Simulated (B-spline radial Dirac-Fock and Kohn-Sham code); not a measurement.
**Neutral seaborgium: differential elastic cross section for positrons at 181 eV**

Level of theory: relativistic (Dirac) partial waves in the static field of the Dirac-Fock atom, without polarisation or absorption potentials; a B-spline atomic structure program. Below a few hundred eV the neglected polarisation potential matters, most of all at small angles.

| θ (°) | dσ/dΩ (a₀²/sr) |
| --- | --- |
| 0 | 99.0 |
| 0.5 | 98.8 |
| 1 | 98.2 |
| 2 | 95.8 |
| 4 | 87.0 |
| 8 | 60.4 |
| 12 | 35.2 |
| 16 | 18.7 |
| 24 | 5.94 |
| 32 | 2.79 |
| 45 | 1.24 |
| 60 | 0.635 |
| 75 | 0.389 |
| 90 | 0.268 |
| 105 | 0.202 |
| 120 | 0.162 |
| 135 | 0.138 |
| 150 | 0.124 |
| 165 | 0.116 |
| 180 | 0.114 |

Q: What integrated cross sections go with this distribution?

A: The total elastic cross section is 20.9 a₀², the first transport cross section 3.76 a₀² and the second, weighted with (3/2) sin²θ, 6.40 a₀². The mean deflection is ⟨1 − cos θ⟩ = 0.180, and 5.2 % of the collisions scatter beyond 90°.

Phase shifts modulo π (rad) for κ = −1 to −5: -0.566, 0.611, 1.444, -1.132, -0.759.

Values without a named source are computed, but for edge energies of neutral atoms, which are taken from tables.
